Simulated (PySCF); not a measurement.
H6O3SSi2 (SMILES O[Si](O)(O)S[SiH3]), singlet, geometry from GFN2-xTB; PBE/6-31G, IEF-PCM(dichloromethane) (PySCF).

The PySCF input:
```python
from pyscf import gto, scf, dft, solvent

mol = gto.Mole()
mol.atom = '''
    Si    1.68532072    0.18143558   -1.59562768
    S     0.12645914   -1.08300550   -0.85179735
    Si   -0.63890822    0.12875635    0.73301217
    O    -2.16328847   -0.31822584    1.06451836
    O    -0.46558064    1.65316211    0.21501798
    O     0.19502304    0.00795988    2.11565240
    H     2.54363274    0.58071088   -0.48796240
    H     2.36468384   -0.70614557   -2.52720399
    H     1.09149202    1.33302006   -2.25900249
    H    -2.76478476   -0.53676565    0.35819530
    H    -0.58053317    2.36848657    0.83640411
    H     0.14315635   -0.79707425    2.62343444
'''
mol.basis = '6-31g'
mol.verbose = 4
mol.build()

mf = dft.RKS(mol)
mf.xc = 'pbe'
mf = mf.PCM()
mf.with_solvent.method = 'IEF-PCM'
mf.with_solvent.eps = 8.93
mf.kernel()
```

What the program printed (banner, timings and long lists left out):

```
PySCF version 2.14.0

[INPUT] verbose = 4
[INPUT] num. atoms = 12
[INPUT] num. electrons = 74
[INPUT] charge = 0
[INPUT] spin (= nelec alpha-beta = 2S) = 0
[INPUT] symmetry False subgroup None
[INPUT] Mole.unit = angstrom
[INPUT] Symbol           X                Y                Z      unit          X                Y                Z       unit  Magmom
[INPUT]  1 Si     1.685320720000   0.181435580000  -1.595627680000 AA    3.184794592855   0.342863555452  -3.015299311975 Bohr   0.0
[INPUT]  2 S      0.126459140000  -1.083005500000  -0.851797350000 AA    0.238973140548  -2.046583786398  -1.609663705130 Bohr   0.0
[INPUT]  3 Si    -0.638908220000   0.128756350000   0.733012170000 AA   -1.207361554533   0.243314238299   1.385192247273 Bohr   0.0
[INPUT]  4 O     -2.163288470000  -0.318225840000   1.064518360000 AA   -4.088022736729  -0.601359683360   2.011648154971 Bohr   0.0
[INPUT]  5 O     -0.465580640000   1.653162110000   0.215017980000 AA   -0.879819898500   3.124023627408   0.406325094057 Bohr   0.0
[INPUT]  6 O      0.195023040000   0.007959880000   2.115652400000 AA    0.368540133580   0.015041993184   3.998003610779 Bohr   0.0
[INPUT]  7 H      2.543632740000   0.580710880000  -0.487962400000 AA    4.806769240077   1.097384520755  -0.922115295085 Bohr   0.0
[INPUT]  8 H      2.364683840000  -0.706145570000  -2.527203990000 AA    4.468604828785  -1.334421731375  -4.775723402008 Bohr   0.0
[INPUT]  9 H      1.091492020000   1.333020060000  -2.259002490000 AA    2.062620984948   2.519042831951  -4.268896020811 Bohr   0.0
[INPUT] 10 H     -2.764784760000  -0.536765650000   0.358195300000 AA   -5.224685989771  -1.014340071574   0.676891016106 Bohr   0.0
[INPUT] 11 H     -0.580533170000   2.368486570000   0.836404110000 AA   -1.097048697526   4.475790947010   1.580574697361 Bohr   0.0
[INPUT] 12 H      0.143156350000  -0.797074250000   2.623434440000 AA    0.270526294492  -1.506252033443   4.957572597352 Bohr   0.0

nuclear repulsion = 487.05803179874
number of shells = 48
number of NR pGTOs = 228
number of NR cGTOs = 78
basis = 6-31g
ecp = {}

******** <class 'pyscf.solvent._attach_solvent.PCMRKS'> ********
method = PCMRKS
initial guess = minao
damping factor = 0
level_shift factor = 0
DIIS = <class 'pyscf.scf.diis.CDIIS'>
diis_start_cycle = 1
diis_space = 8
diis_damp = 0
SCF conv_tol = 1e-09
SCF conv_tol_grad = None
SCF max_cycles = 50
direct_scf = True
direct_scf_tol = 1e-13
XC library pyscf.dft.libxc version 7.1.2
    S. Lehtola, C. Steigemann, M. J. T. Oliveira, and M. A. L. Marques,  SoftwareX 7, 1–5 (2018)
XC functionals = pbe
    J. P. Perdew, K. Burke, and M. Ernzerhof,  Phys. Rev. Lett. 77, 3865 (1996)
    J. P. Perdew, K. Burke, and M. Ernzerhof,  Phys. Rev. Lett. 78, 1396 (1997)
    J. P. Perdew, K. Burke, and M. Ernzerhof,  Phys. Rev. Lett. 77, 3865 (1996)
    J. P. Perdew, K. Burke, and M. Ernzerhof,  Phys. Rev. Lett. 78, 1396 (1997)
radial grids:
    Treutler-Ahlrichs [JCP 102, 346 (1995); DOI:10.1063/1.469408] (M4) radial grids

becke partition: Becke, JCP 88, 2547 (1988); DOI:10.1063/1.454033
pruning grids: <function nwchem_prune>
grids dens level: 3
symmetrized grids: False
atomic radii adjust function: <function treutler_atomic_radii_adjust>
small_rho_cutoff = 0
******** <class 'pyscf.solvent.pcm.PCM'> (In testing) ********

WARN: PCM is an experimental feature. It is still in testing.
Features and APIs may be changed in the future.

lebedev_order = 29 (302 grids per sphere)
eps = 8.93
frozen = False
Set gradient conv threshold to 3.16228e-05
Initial guess from minao.
tot grids = 158336
PCM E_diel = -0.000414512878074042
Solvent Energy = -0.000414512878074042
init E= -1206.45082723048
  HOMO = -0.281201891741605  LUMO = -0.0495567087697413  gap/eV = 6.30339
PCM E_diel = -0.0279839488150262
Solvent Energy = -0.0279839488150262
cycle= 1 E= -1205.3268253613  delta_E= 1.12  |g|= 1.31  |ddm|= 3.36
  HOMO = -0.0937697481025104  LUMO = -0.0145042973479803  gap/eV = 2.15692
PCM E_diel = -0.0202365959492611
Solvent Energy = -0.0202365959492611
cycle= 2 E= -1204.47536117019  delta_E= 0.851  |g|= 2.42  |ddm|= 3.92
  HOMO = -0.210065748610691  LUMO = -0.0251383771346274  gap/eV = 5.03213
PCM E_diel = -0.0186395335728547
Solvent Energy = -0.0186395335728547
cycle= 3 E= -1205.65789402925  delta_E= -1.18  |g|= 0.172  |ddm|= 2.98
  HOMO = -0.241662760336202  LUMO = -0.0316848137932171  gap/eV = 5.71379
PCM E_diel = -0.0201122332748224
Solvent Energy = -0.0201122332748224
cycle= 4 E= -1205.66445615957  delta_E= -0.00656  |g|= 0.0963  |ddm|= 0.417
  HOMO = -0.230167337733783  LUMO = -0.0292956272817626  gap/eV = 5.46600
PCM E_diel = -0.0192973106809604
Solvent Energy = -0.0192973106809604
cycle= 5 E= -1205.66751865157  delta_E= -0.00306  |g|= 0.0182  |ddm|= 0.152
  HOMO = -0.229598310664063  LUMO = -0.0288670392025272  gap/eV = 5.46218
PCM E_diel = -0.0192661310710839
Solvent Energy = -0.0192661310710839
cycle= 6 E= -1205.66757971741  delta_E= -6.11e-05  |g|= 0.00733  |ddm|= 0.0233
  HOMO = -0.229708455560518  LUMO = -0.0287764162410009  gap/eV = 5.46764
PCM E_diel = -0.0192692123320688
Solvent Energy = -0.0192692123320688
cycle= 7 E= -1205.66759050143  delta_E= -1.08e-05  |g|= 0.00115  |ddm|= 0.00881
  HOMO = -0.22965611591523  LUMO = -0.0288038289342238  gap/eV = 5.46547
PCM E_diel = -0.0192674977062955
Solvent Energy = -0.0192674977062955
cycle= 8 E= -1205.66759099789  delta_E= -4.96e-07  |g|= 0.000255  |ddm|= 0.00246
  HOMO = -0.229655934526098  LUMO = -0.0288025387784001  gap/eV = 5.46550
PCM E_diel = -0.0192678829550536
Solvent Energy = -0.0192678829550536
cycle= 9 E= -1205.66759101257  delta_E= -1.47e-08  |g|= 0.000131  |ddm|= 0.000375
  HOMO = -0.229659123530108  LUMO = -0.0288038284484629  gap/eV = 5.46555
PCM E_diel = -0.0192681759281761
Solvent Energy = -0.0192681759281761
cycle= 10 E= -1205.66759101574  delta_E= -3.17e-09  |g|= 2.44e-05  |ddm|= 0.000135
  HOMO = -0.229661533667437  LUMO = -0.0288055887563392  gap/eV = 5.46557
PCM E_diel = -0.0192683379732642
Solvent Energy = -0.0192683379732642
cycle= 11 E= -1205.66759101587  delta_E= -1.29e-10  |g|= 7.2e-06  |ddm|= 3.78e-05
  HOMO = -0.229659480326105  LUMO = -0.0288039046596875  gap/eV = 5.46556
PCM E_diel = -0.0192682105190726
Solvent Energy = -0.0192682105190726
Extra cycle  E= -1205.66759101586  delta_E= 8.19e-12  |g|= 7.43e-06  |ddm|= 2.49e-05
converged SCF energy = -1205.66759101586
```
